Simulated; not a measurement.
The nobelium ion No97+, configuration [He] 2s2 2p1. All-electron calculation, scalar-relativistic Kohn-Sham, r2SCAN, spin-polarised, spherical densities, finite nucleus; open shells are filled with parallel spins first (spin-orbit coupling, left out, can overturn this in heavy ions); meta-GGA in the generalised Kohn-Sham scheme; Fermi nuclear charge, rms radius 5.9 fm (estimated from 0.836 A^(1/3) + 0.57 fm). Program: a radial shooting solver on a logarithmic mesh with Libxc functionals.

Normalised radial functions P(r) = r R(r), r in bohr:

r           1s up   2p up  2p down
0.0006522  3.1080  0.0316   0.0316
0.0008561  3.6642  0.0484   0.0483
0.001133   4.3075  0.0748   0.0747
0.001487   4.9938  0.1140   0.1140
0.001967   5.7439  0.1756   0.1755
0.002582   6.4803  0.2661   0.2659
0.003417   7.1872  0.4058   0.4055
0.004521   7.7554  0.6130   0.6125
0.005934   8.0666  0.9035   0.9028
0.007851   8.0152  1.3215   1.3204
0.01031    7.5027  1.8630   1.8614
0.01363    6.4627  2.5570   2.5545
0.0179     5.0404  3.3137   3.3098
0.02368    3.3900  4.0455   4.0408
0.03133    1.8893  4.5061   4.5018
0.04113    0.8447  4.4514   4.4494
0.05441    0.2671  3.7457   3.7473
0.07142    0.0578  2.5792   2.5835
0.0945     0.0068  1.3279   1.3322
0.124      0.0004  0.4873   0.4895
0.1641     0.0000  0.1068   0.1074

1s up: eigenvalue -164036 eV, 0 radial nodes, <r> = 0.0116 bohr, 90 % of the charge inside 0.0217 bohr. 2p up: eigenvalue -35685 eV, 0 radial nodes, <r> = 0.0450 bohr, 90 % of the charge inside 0.0735 bohr. 2p down (empty): eigenvalue -35595 eV, 0 radial nodes, <r> = 0.0451 bohr, 90 % of the charge inside 0.0736 bohr.

The calculation behind this needed 0.06 s on one thread (processor not recorded).
